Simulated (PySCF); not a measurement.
A homologous series of growing length: n-germane methyl/methyl. Gas-phase values, no solvent. One relaxed conformer stands for each flexible species; it need not be the lowest. Strings in code marks are SMILES.

Calculation: TPSSh-D3(BJ)/def2-TZVP // PBE0-D3(BJ)/def2-SVP (PySCF). Excitations are Tamm–Dancoff values on a coarser integration grid. The basis has no diffuse functions, so Rydberg states are missing or too high.

```json
[
 {"n": "2", "species": "`[CH3][GeH2][GeH2][CH3]` (C–Ge–Ge–C torsion 179°)", "brightest of the four lowest singlets (TDA) (eV)": "7.60"},
 {"n": "3", "species": "`[GeH2]([GeH2][CH3])[GeH2][CH3]` (C–Ge–Ge–Ge torsion 180°, Ge–Ge–Ge–C torsion 180°)", "brightest of the four lowest singlets (TDA) (eV)": "6.67"},
 {"n": "4", "species": "`[CH3][GeH2][GeH2][GeH2][GeH2][CH3]`", "brightest of the four lowest singlets (TDA) (eV)": "6.20"},
 {"n": "5", "species": "`[CH3][GeH2][GeH2][GeH2][GeH2][GeH2][CH3]`", "brightest of the four lowest singlets (TDA) (eV)": "5.79"},
 {"n": "6", "species": "`[CH3][GeH2][GeH2][GeH2][GeH2][GeH2][GeH2][CH3]`", "brightest of the four lowest singlets (TDA) (eV)": "5.49"}
]
```

Task: Fit the brightest of the four lowest singlets (TDA) to a + b/n by least squares and give the limit of the infinite chain.

Result: a = 4.55 eV and b = 6.19 eV, with a largest residual of 0.10 eV. The limit a is a rough one, since such series level off at large n.
